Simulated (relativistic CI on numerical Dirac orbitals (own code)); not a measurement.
**The 6d ions of charge 2+**

Calculated at this level of theory: Dirac-Coulomb-Breit CI, orbitals from a KLI potential per configuration, QED by a radiative potential, valence Slater integrals scaled by 0.85 (own radial code, finite nucleus).

Each species is treated in one configuration, given outside its closed core, with all valence electrons in the open shell. Radial values are for the open shell of highest l, unscaled and averaged over j; ζ includes the Breit term. Labels give the leading LS character, summed over repeated terms.

```csv
Ion,Configuration,Its lowest level,LS weight (%),ζ (cm⁻¹),F² (cm⁻¹),F⁴ (cm⁻¹),Next level,E (cm⁻¹)
Lr²⁺,6d,²D3/2,100,1640,,,²D5/2,4115.7
Rf²⁺,6d²,³F2,91,2312,44640,29430,³F3,4548.5
Db²⁺,6d³,⁴F3/2,84,3025,47280,31260,⁴F5/2,3995.8
Sg²⁺,6d⁴,⁵D0,59,3780,49830,33040,⁵D1,4095.6
Bh²⁺,6d⁵,⁶S5/2,74,4578,52290,34750,J = 5/2 (mixed),11399
Hs²⁺,6d⁶,⁵D4,67,5422,54650,36400,J = 2 (mixed),4751.9
Mt²⁺,6d⁷,⁴F9/2,75,6312,56940,37990,J = 3/2 (mixed),8486.1
Ds²⁺,6d⁸,?,?,?,?,?,?,?
Rg²⁺,6d⁹,²D5/2,100,8241,,,²D3/2,20496
```

Fill in the row of Ds²⁺.

Its lowest level ³F4; LS weight (%) 93; ζ (cm⁻¹) 7252; F² (cm⁻¹) 59150; F⁴ (cm⁻¹) 39540; Next level J = 2 (mixed); E (cm⁻¹) 6378.5.

NIST ASD lists another ground level for Lr²⁺ (2S1/2), Rf²⁺ (1S0), Db²⁺ (3/2), Sg²⁺ (1), Bh²⁺ (1/2), Hs²⁺ (3).

With one configuration, terms of near-neutral atoms and ions can be 10 to 25 % off, and close levels can change places.

At low charge ζ of a weakly bound d or f electron comes out too small.

Time and hardware: 9 timed runs behind this took 0.26 to 0.29 s of wall time each (median 0.27 s), on one thread (processor not recorded).
